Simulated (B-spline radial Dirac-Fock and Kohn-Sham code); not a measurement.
## X-ray form factors of mendelevium in several charge states

These are calculated numbers from a radial atomic solver; the model is configuration-average Dirac-Fock orbitals.

Configurations: Md⁹⁸⁺ [He] 2s1; Md⁹⁹⁺ 1s2; Md¹⁰⁰⁺ 1s1. The first column is f₀ of Md⁹⁸⁺, the others are differences from it.

```tsv
s (Å⁻¹)	Md⁹⁸⁺	Δ Md⁹⁹⁺	Δ Md¹⁰⁰⁺
0	3.000	-1.000	-2.000
0.1	3.000	-1.000	-2.000
0.2	2.999	-0.999	-1.999
0.3	2.998	-0.998	-1.998
0.4	2.996	-0.997	-1.997
0.5	2.994	-0.995	-1.995
0.7	2.989	-0.990	-1.990
0.9	2.982	-0.984	-1.983
1.1	2.973	-0.976	-1.975
1.4	2.957	-0.962	-1.959
```
